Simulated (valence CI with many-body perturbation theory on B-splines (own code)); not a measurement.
## Fr⁷³⁺: one-electron terms

Method: configuration interaction combined with many-body perturbation theory (CI+MBPT): four valence electrons over a frozen Dirac-Fock core [Ne], radial functions for each j: 11 s, 11 p, 10 d, 8 f, 5 g, 2 h, with the one-electron correlation potential Σ1 (screened to all orders), the two-electron term Σ2, the three-electron term Σ3, Breit, model QED; selected single and double excitations, second order for the rest, scaled by the run's own slope (own B-spline code, finite nucleus).

The last digits are not significant, and no measured levels were compared; by estimate large intervals hold to a few tenths of a per cent, small ones and those within an open d or f shell to about a per cent. Among the levels kept, up to 590 cm⁻¹ of a level comes from second order outside the variational space, and about a tenth of that is noise between levels of different J, which matters for small intervals.

These are the spectroscopic orbitals of the CI (the correlating ones are not listed), shaped by the core and the other valence electrons. h is the expectation value of the core's Dirac-Fock operator, without the valence repulsion; Σ1 is computed up to l = 3 at one energy for each symmetry, that of its lowest orbital but kept below the first core excitation, so for empty shells it is not the orbital's own correlation shift; Breit and QED include the response of the core, and the two lowest orbitals of each symmetry also the frequency dependence of Breit exchange, which makes a step in that column.

| Orbital | h (hartree) | Σ1 (cm⁻¹) | Breit (cm⁻¹) | QED (cm⁻¹) | ⟨r⟩ (bohr) |
| --- | --- | --- | --- | --- | --- |
| 3s1/2 | -389.68 | -8103 | 87465 | 76709 | 0.1488 |
| 4s1/2 | -210.89 | -2737 | 33613 | 30672 | 0.2772 |
| 5s1/2 | -131.71 | -1258 | 15925 | 14990 | 0.4471 |
| 6s1/2 | -89.944 | -687 | 8879 | 8428 | 0.6572 |
| 7s1/2 | -65.279 | -417 | 5450 | 5199 | 0.9078 |
| 8s1/2 | -49.516 | -273 | 3585 | 3430 | 1.199 |
| 3p1/2 | -381.99 | -10785 | 147399 | 9602 | 0.1389 |
| 4p1/2 | -207.71 | -3589 | 56767 | 3838 | 0.2692 |
| 5p1/2 | -130.12 | -1659 | 27033 | 1897 | 0.4403 |
| 6p1/2 | -89.043 | -909 | 15128 | 1073 | 0.6518 |
| 7p1/2 | -64.719 | -553 | 9309 | 664 | 0.9039 |
| 8p1/2 | -49.146 | -362 | 6134 | 440 | 1.196 |
| 3p3/2 | -351.71 | -8285 | 72668 | 13853 | 0.1526 |
| 4p3/2 | -195.32 | -2941 | 28663 | 5644 | 0.2876 |
| 5p3/2 | -123.91 | -1397 | 16025 | 2827 | 0.4634 |
| 6p3/2 | -85.497 | -777 | 9079 | 1613 | 0.6797 |
| 7p3/2 | -62.51 | -478 | 5636 | 1006 | 0.9365 |
| 8p3/2 | -47.678 | -315 | 3739 | 669 | 1.233 |
| 3d3/2 | -343.17 | -10742 | 64361 | -1421 | 0.1297 |
| 4d3/2 | -192.05 | -3101 | 23692 | -345 | 0.2667 |
| 5d3/2 | -122.3 | -1395 | 11313 | -128 | 0.4442 |
| 6d3/2 | -84.592 | -759 | 6319 | -60.5 | 0.6621 |
| 7d3/2 | -61.949 | -462 | 3892 | -33.1 | 0.9206 |
| 3d5/2 | -336.47 | -8783 | 30656 | 1971 | 0.1338 |
| 4d5/2 | -189.17 | -2516 | 11022 | 1026 | 0.2718 |
| 5d5/2 | -120.82 | -1134 | 5459 | 561 | 0.4504 |
| 6d5/2 | -83.734 | -619 | 3056 | 334 | 0.6695 |
| 7d5/2 | -61.409 | -378 | 1886 | 214 | 0.9291 |
| 4f5/2 | -187.48 | -2553 | 2436 | -423 | 0.2356 |
| 5f5/2 | -119.98 | -1246 | 1668 | -218 | 0.4154 |
| 6f5/2 | -83.255 | -703 | 1022 | -126 | 0.6355 |
| 7f5/2 | -61.111 | -436 | 679 | -78.7 | 0.8963 |
| 4f7/2 | -186.23 | -2339 | 803 | 255 | 0.2382 |
| 5f7/2 | -119.33 | -1132 | 543 | 129 | 0.4183 |
| 6f7/2 | -82.879 | -637 | 318 | 75.2 | 0.6390 |
| 7f7/2 | -60.874 | -394 | 211 | 47.6 | 0.9002 |
| 5g7/2 | -119.18 |  | 57.3 | -112 | 0.3669 |
| 6g7/2 | -82.786 |  | 56.6 | -65.6 | 0.5879 |
| 7g7/2 | -60.814 |  | 43.6 | -41.7 | 0.8496 |
| 5g9/2 | -118.8 |  | 14.2 | 85.6 | 0.3688 |
| 6g9/2 | -82.567 |  | 14.0 | 49.4 | 0.5900 |
| 7g9/2 | -60.676 |  | 10.3 | 31.0 | 0.8519 |
| 6h9/2 | -82.548 |  |  |  | 0.5234 |
| 6h11/2 | -82.404 |  |  |  | 0.5249 |

Among the shells of the start configuration 3s2 3p2, Σ1 is largest in size for 3p1/2, where it is 0.013 % of h.

Lowest root of each symmetry, sizes in configuration state functions:

| J | Parity | Roots | Reference | Variational | Second order | Change by selected CI (cm⁻¹) | Change by second order (cm⁻¹) |
| --- | --- | --- | --- | --- | --- | --- | --- |
| 0 | even | 13 | 61 | 22602 | 35818 | -14429 | 0 |
| 1 | even | 18 | 125 | 31995 | 103014 | -12285 | -49 |
| 2 | even | 27 | 164 | 31994 | 212853 | -13050 | -207 |
| 3 | even | 16 | 123 | 31995 | 216218 | -15568 | -212 |
| 4 | even | 12 | 79 | 31981 | 220596 | -14650 | -282 |
| 5 | even | 3 | 28 | 31998 | 69935 | -13991 | -39 |
| 0 | odd | 9 | 50 | 22676 | 19059 | -11686 | -1 |
| 1 | odd | 23 | 134 | 32000 | 130630 | -13754 | -95 |
| 2 | odd | 25 | 164 | 31998 | 164085 | -11869 | -161 |
| 3 | odd | 19 | 138 | 31998 | 226694 | -14091 | -265 |
| 4 | odd | 12 | 86 | 31999 | 199984 | -12009 | -248 |
| 5 | odd | 4 | 39 | 32000 | 70062 | -19317 | -83 |
| 6 | odd | 1 | 12 | 19577 | 80219 | -16203 | -23 |

Time and hardware: the run behind this took 2 min (wall time) on one thread of AMD EPYC 7R43 (Zen 3). The host was shared with other jobs, which can slow a run.
